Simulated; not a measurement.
Species: H₄NSi, SMILES `N[SiH2]` (charge 0, multiplicity 2).

**Question.** Give a relaxed geometry from B3LYP-D3(BJ)/def2-TZVP.

**Answer.** Several could match; the one computed here: the end point of this relaxation (other conformers can exist; outside a Z-matrix the atoms follow the SMILES, hydrogens last).
Bond lengths (Å): N1–Si2 1.731, N1–H3 1.009, N1–H4 1.009, Si2–H5 1.491, Si2–H6 1.491. Angles (°): Si2–N1–H3 120.5, Si2–N1–H4 120.3, H3–N1–H4 111.0, N1–Si2–H5 106.9, N1–Si2–H6 107.0, H5–Si2–H6 110.3.
